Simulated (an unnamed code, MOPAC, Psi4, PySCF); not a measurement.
Noncovalent pair: GeH4 (SMILES [GeH4]) (first 5 atoms) with CH4S (SMILES CS); geometry from B3LYP-D3(BJ)/def2-TZVP, rigid monomers moved along the line of their centres of mass till Ge1···S7 is 5.22 Å.
(charge 0, multiplicity 1):
```xyz
11

Ge     0.0000     0.1343     0.1620
H     -1.5239     0.2853     0.2258
H      0.4184    -1.2362     0.7158
H      0.6810     1.2449     0.9731
H      0.4596     0.2324    -1.3049
C      0.9910    -0.4624     5.4773
S     -0.8200    -0.3900     5.2943
H      1.4610    -0.8616     4.5809
H      1.3220     0.5650     5.6187
H      1.2763    -1.0481     6.3485
H     -1.0212    -1.7046     5.1083
```

Counterpoise-corrected where a basis set is named; no monomer relaxation. Rows marked so take none.

Frozen-core correlation. Filled d and f shells under p-block atoms count as core. CBS(a, b) extrapolates the correlation energy as X⁻³ and adds the Hartree–Fock energy of set b. Rows in 3-21G carry no dispersion term and start afresh at each structure; the Pople sets are all-electron and without relativity. The state reached by AM1 isn't checked.

Codes used: the unnamed code with Gaussian orbitals; MOPAC for AM1 (differences of heats of formation); Psi4 for SAPT; PySCF for 3-21G rows, the dispersion terms.

```csv
level,interaction energy (kcal/mol)
AM1,-0.03
HF/3-21G (no counterpoise),-0.40
PBE/def2-TZVPPD,(withheld)
PBE-D3(BJ)/def2-TZVPPD,(withheld)
wB97X-V/def2-TZVPPD,-0.50
MP2/def2-TZVPPD,-0.50
SCS-MP2/def2-SVPD,-0.41
"MP2/CBS(def2-SVPD, def2-TZVPPD) + ΔCCSD(T)/def2-SVPD",-0.50
SAPT0/aug-cc-pVDZ,-0.53
```

Question: Some entries are withheld; supply them.

Answer: 
- PBE/def2-TZVPPD, interaction energy (kcal/mol): -0.27
- PBE-D3(BJ)/def2-TZVPPD, interaction energy (kcal/mol): -0.62
